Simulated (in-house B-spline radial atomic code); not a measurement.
RPA and G0W0 on BHandHLYP: the einsteinium ion Es⁶⁺

Configuration [Rn] 5f7, highest spin, mean-field start BHandHLYP. Computed with a B-spline radial code for spherical atoms: all electrons, scalar-relativistic (spin-free one-electron X2C), finite nucleus, each spin shell either full or empty, empty states to l = 9 with an (l + 1/2)⁻⁴ tail; G0W0 by contour deformation at full frequency.

Without the two-electron picture change, the correlation of inner shells comes somewhat too large for so heavy an element.

Command:
```bash
python run_gw.py task.json out
```
Settings (radii: box in bohr, nucleus in fm):
```
Z                        99
electrons                93
configuration            [Rn] 5f7
hamiltonian              x2c
method                   bhandhlyp
lmax                     9
rms_radius               5.85048
spin_polarised           True
box_radius               9.29
intervals                66
```

Cost of the run: 10 s on 1 thread of Arm Neoverse V1, on a shared host.

Energies (hartree):

```csv
term,value
mean-field total,-33832.44031
Hartree-Fock functional on these orbitals,-33824.05657
direct second order,-9.5826
second-order exchange,2.369
SOSEX correction,2.2545
```

What is the RPA correlation energy, and what remains with SOSEX?

RPA gives -8.5811 hartree (-2.51 eV per electron); RPA + SOSEX gives -6.3265, and the second-order doubles -7.2137 hartree (no singles). SOSEX takes back 26 % of the RPA value.

Quasi-particle levels (eV):

| level | occupied | mean field | Σx - vxc | Σc | QP weight | G0W0 |
| --- | --- | --- | --- | --- | --- | --- |
| 5f up | yes | -94.17 | -5.09 | ? | ? | ? |
| 6p down | yes | -100.18 | -2.65 | -1.41 | 0.962 | -104.24 |
| 6p up | yes | -103.71 | -3.82 | -0.29 | 0.933 | -107.82 |
| 5f down | no | -76.39 | 8.35 | -5.88 | 0.957 | -73.92 |

G0W0 = mean field + (Σx - vxc) + Σc, with Σc (partial-wave tail included) taken at the quasi-particle energy. Only the outer levels were computed. Levels of low weight are left out.

Where does G0W0 put 5f up?

At -98.74 eV, with Σc = 0.52 eV and a quasi-particle weight of 0.954. The tabulated removal energy is 97 ± 2 eV (NIST, tabulated theory); the calculation leaves out spin-orbit coupling, Breit and QED terms, and what these don't explain is the method's own error.
